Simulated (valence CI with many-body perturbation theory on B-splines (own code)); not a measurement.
**E1 transitions of Bk⁹⁰⁺**

Calculated by valence CI with perturbative core correlation (CI+MBPT): five valence electrons over a frozen Dirac-Fock core [He], radial functions for each j: 11 s, 11 p, 10 d, 8 f, 5 g, 2 h, with the one-electron correlation potential Σ1, the two-electron term Σ2, the three-electron term Σ3, Breit, model QED; selected CI, second order for the rest, scaled by the run's own slope (own B-spline code, finite nucleus).

No measured spectrum was set against this ion. As an estimate, large intervals hold to a few tenths of a per cent, small ones and those within an open d or f shell to about a per cent. Among the levels kept, up to 7600 cm⁻¹ of a level comes from second order outside the variational space, and about a tenth of that is noise between levels of different J, which matters for small intervals.

Lines 201 to 250 of 600 in falling wavelength, among levels below 27291 eV, chosen from the strongest by gf and those to the six lowest levels. Wavelengths and rates use the calculated energies. Electric multipoles are in the length gauge, E1 and E2 with the static RPA response of the core. Weak lines are less certain than strong ones. Lines between different terms over intervals too small for the method are left out, as are lines whose strength nearly cancels. The highest levels of a list are the least certain.

Levels are named by their leading jj configuration (3d3/2^4 stands for four electrons in 3d with j = 3/2), which in mixed levels can hold well under half, so a name can repeat and another be missing. Letters in brackets count levels of one name in rising energy.

| λ vac (Å) | Upper | Lower | A (s⁻¹) | log gf | Branch % |
| --- | --- | --- | --- | --- | --- |
| 4.174 | (2s^2 2p1/2^2 5s) J=1/2 | (2s^2 2p1/2^2 4p1/2) J=1/2 | 2.15e+13 | -0.95 | 5.4 |
| 4.041 | (2s^2 2p1/2^2 5p1/2) J=1/2 | (2s^2 2p1/2^2 4s) J=1/2 | 6.58e+13 | -0.49 | 22.1 |
| 3.708 | (2s^2 2p1/2^2 5d3/2) J=3/2 | (2s^2 2p1/2^2 4p1/2) J=1/2 | 5.26e+13 | -0.36 | 12.3 |
| 3.661 | (2s^2 2p1/2^2 5p3/2) J=3/2 | (2s^2 2p1/2^2 4s) J=1/2 | 1.97e+13 | -0.80 | 15.0 |
| 3.173 | (2s^2 2p1/2^2 6p1/2) J=1/2 | (2s^2 2p1/2^2 4d3/2) J=3/2 | 1.95e+13 | -1.23 | 9.4 |
| 3.150 | (2s^2 2p1/2^2 6p3/2) J=3/2 | (2s^2 2p1/2^2 4d5/2) J=5/2 | 9.62e+12 | -1.24 | 9.9 |
| 3.149 | (2s^2 2p1/2^2 6s) J=1/2 | (2s^2 2p1/2^2 4p3/2) J=3/2 | 4.01e+13 | -0.92 | 15.5 |
| 3.140 | (2s^2 2p1/2^2 6g9/2) J=9/2 | (2s^2 2p1/2^2 4f7/2) J=7/2 | 9.23e+13 | 0.13 | 52.8 |
| 3.102 | (2s^2 2p1/2^2 6g7/2) J=7/2 | (2s^2 2p1/2^2 4f5/2) J=5/2 | 8.84e+13 | 0.01 | 49.4 |
| 3.099 | (2s^2 2p1/2^2 6f5/2) J=5/2 | (2s^2 2p1/2^2 4d5/2) J=5/2 | 5.87e+12 | -1.30 | 1.9 |
| 3.083 | (2s^2 2p1/2^2 6f7/2) J=7/2 | (2s^2 2p1/2^2 4d5/2) J=5/2 | 8.98e+13 | 0.01 | 29.3 |
| 3.011 | (2s^2 2p1/2^2 6g7/2) J=7/2 | (2s 2p1/2^2 2p3/2 3d3/2) J=5/2 [b] | 5.39e+12 | -1.23 | 3.0 |
| 2.987 | (2s^2 2p1/2^2 6d3/2) J=3/2 | (2s^2 2p1/2^2 4p3/2) J=3/2 | 1.05e+13 | -1.25 | 3.8 |
| 2.985 | (2s^2 2p1/2^2 6f5/2) J=5/2 | (2s^2 2p1/2^2 4d3/2) J=3/2 | 8.68e+13 | -0.16 | 27.6 |
| 2.955 | (2s^2 2p1/2^2 6d5/2) J=5/2 | (2s^2 2p1/2^2 4p3/2) J=3/2 | 5.85e+13 | -0.34 | 9.6 |
| 2.713 | (2s^2 2p3/2^3) J=3/2 | (2s 2p1/2^2 2p3/2^2) J=1/2 | 2.40e+11 | -2.97 | 7.2 |
| 2.663 | (2s^2 2p1/2^2 6p1/2) J=1/2 | (2s^2 2p1/2^2 4s) J=1/2 | 3.98e+13 | -1.07 | 19.3 |
| 2.622 | (2s^2 2p3/2^3) J=3/2 | (2s 2p1/2^2 2p3/2^2) J=5/2 | 2.73e+11 | -2.95 | 8.1 |
| 2.591 | (2s^2 2p1/2^2 6d3/2) J=3/2 | (2s^2 2p1/2^2 4p1/2) J=1/2 | 3.90e+13 | -0.80 | 14.1 |
| 2.563 | (2s^2 2p1/2^2 6p3/2) J=3/2 | (2s^2 2p1/2^2 4s) J=1/2 | 1.56e+13 | -1.21 | 16.1 |
| 2.454 | (2s^2 2p1/2 2p3/2 4p1/2) J=3/2 [b] | (2s^2 2p1/2 2p3/2 3d3/2) J=1/2 [b] | 1.80e+13 | -1.19 | 4.7 |
| 2.452 | (2s^2 2p1/2 2p3/2 4p1/2) J=5/2 | (2s^2 2p1/2 2p3/2 3d3/2) J=5/2 [b] | 1.45e+13 | -1.10 | 3.7 |
| 2.450 | (2s^2 2p1/2 2p3/2 4p1/2) J=1/2 | (2s^2 2p1/2 2p3/2 3d3/2) J=1/2 [a] | 4.00e+13 | -1.14 | 10.3 |
| 2.448 | (2s^2 2p1/2 2p3/2 4s) J=1/2 | (2s^2 2p1/2 2p3/2 3p3/2) J=1/2 [b] | 2.96e+13 | -1.27 | 3.8 |
| 2.446 | (2s^2 2p1/2 2p3/2 4p1/2) J=3/2 [b] | (2s^2 2p1/2 2p3/2 3d3/2) J=3/2 [b] | 3.13e+13 | -0.95 | 8.3 |
| 2.446 | (2s^2 2p1/2^2 4p1/2) J=1/2 | (2s^2 2p1/2^2 3d3/2) J=3/2 | 9.25e+13 | -0.78 | 24.0 |
| 2.444 | (2s^2 2p1/2 2p3/2 4p1/2) J=1/2 | (2s^2 2p1/2 2p3/2 3d3/2) J=3/2 [a] | 5.16e+13 | -1.03 | 13.2 |
| 2.443 | (2s^2 2p1/2 2p3/2 4p1/2) J=3/2 [b] | (2s^2 2p1/2 2p3/2 3d3/2) J=5/2 [b] | 3.72e+13 | -0.88 | 9.8 |
| 2.443 | (2s^2 2p1/2 2p3/2 4p1/2) J=5/2 | (2s^2 2p1/2 2p3/2 3d3/2) J=7/2 | 6.19e+13 | -0.48 | 15.7 |
| 2.442 | (2s^2 2p1/2 2p3/2 4p1/2) J=3/2 [a] | (2s^2 2p1/2 2p3/2 3d3/2) J=3/2 [a] | 1.88e+13 | -1.17 | 4.8 |
| 2.442 | (2s^2 2p1/2 2p3/2 4s) J=3/2 [b] | (2s^2 2p1/2 2p3/2 3p3/2) J=1/2 [b] | 4.30e+13 | -0.81 | 5.8 |
| 2.441 | (2s^2 2p1/2 2p3/2 4p1/2) J=3/2 [a] | (2s^2 2p1/2 2p3/2 3d3/2) J=5/2 [a] | 5.35e+13 | -0.72 | 13.6 |
| 2.436 | (2s^2 2p1/2 2p3/2 4p1/2) J=5/2 | (2s^2 2p1/2 2p3/2 3d3/2) J=5/2 [a] | 1.06e+13 | -1.25 | 2.7 |
| 2.429 | (2s^2 2p1/2 2p3/2 4s) J=3/2 [a] | (2s^2 2p1/2 2p3/2 3p3/2) J=3/2 [b] | 4.19e+13 | -0.83 | 7.9 |
| 2.426 | (2s^2 2p1/2 2p3/2 4s) J=1/2 | (2s^2 2p1/2 2p3/2 3p3/2) J=3/2 [b] | 8.25e+13 | -0.84 | 10.5 |
| 2.425 | (2s^2 2p1/2 2p3/2 4s) J=5/2 | (2s^2 2p1/2 2p3/2 3p3/2) J=5/2 [b] | 6.46e+13 | -0.47 | 11.5 |
| 2.423 | (2s^2 2p1/2 2p3/2 4s) J=3/2 [b] | (2s^2 2p1/2 2p3/2 3p3/2) J=5/2 [b] | 9.22e+13 | -0.49 | 12.3 |
| 2.420 | (2s^2 2p1/2 2p3/2 4s) J=3/2 [b] | (2s^2 2p1/2 2p3/2 3p3/2) J=3/2 [b] | 3.57e+13 | -0.90 | 4.8 |
| 2.419 | (2s^2 2p1/2^2 4s) J=1/2 | (2s^2 2p1/2^2 3p3/2) J=3/2 | 2.58e+14 | -0.34 | 37.3 |
| 2.410 | (2s^2 2p1/2 2p3/2 4s) J=3/2 [a] | (2s^2 2p1/2 2p3/2 3p3/2) J=3/2 [a] | 1.61e+13 | -1.25 | 3.0 |
| 2.408 | (2s^2 2p1/2 2p3/2 4s) J=1/2 | (2s^2 2p1/2 2p3/2 3p3/2) J=3/2 [a] | 6.15e+13 | -0.97 | 7.8 |
| 2.406 | (2s^2 2p1/2 2p3/2 4s) J=3/2 [a] | (2s^2 2p1/2 2p3/2 3p3/2) J=5/2 [a] | 1.86e+14 | -0.19 | 35.0 |
| 2.406 | (2s^2 2p1/2 2p3/2 4s) J=1/2 | (2s^2 2p1/2 2p3/2 3p3/2) J=1/2 [a] | 7.94e+13 | -0.86 | 10.1 |
| 2.404 | (2s^2 2p1/2 2p3/2 4s) J=5/2 | (2s^2 2p1/2 2p3/2 3p3/2) J=7/2 | 1.72e+14 | -0.05 | 30.8 |
| 2.403 | (2s^2 2p1/2 2p3/2 4s) J=5/2 | (2s^2 2p1/2 2p3/2 3p3/2) J=3/2 [a] | 9.07e+12 | -1.33 | 1.6 |
| 2.401 | (2s^2 2p1/2 2p3/2 4s) J=3/2 [b] | (2s^2 2p1/2 2p3/2 3p3/2) J=3/2 [a] | 6.56e+13 | -0.64 | 8.8 |
| 2.399 | (2s^2 2p1/2 2p3/2 4s) J=3/2 [b] | (2s^2 2p1/2 2p3/2 3p3/2) J=1/2 [a] | 1.60e+13 | -1.26 | 2.1 |
| 2.319 | (2s^2 2p1/2^2 4p3/2) J=3/2 | (2s^2 2p1/2^2 3d5/2) J=5/2 | 4.16e+13 | -0.87 | 25.5 |
| 2.225 | (2s^2 2p1/2^2 4f5/2) J=5/2 | (2s^2 2p1/2^2 3d5/2) J=5/2 | 5.17e+13 | -0.64 | 4.4 |
| 2.201 | (2s^2 2p1/2^2 4f7/2) J=7/2 | (2s^2 2p1/2^2 3d5/2) J=5/2 | 8.12e+14 | 0.67 | 87.1 |

Run time: the calculation behind this took 4.1 min (wall time) on one thread of Arm Neoverse N1. The host was shared with other jobs, which can slow a run.
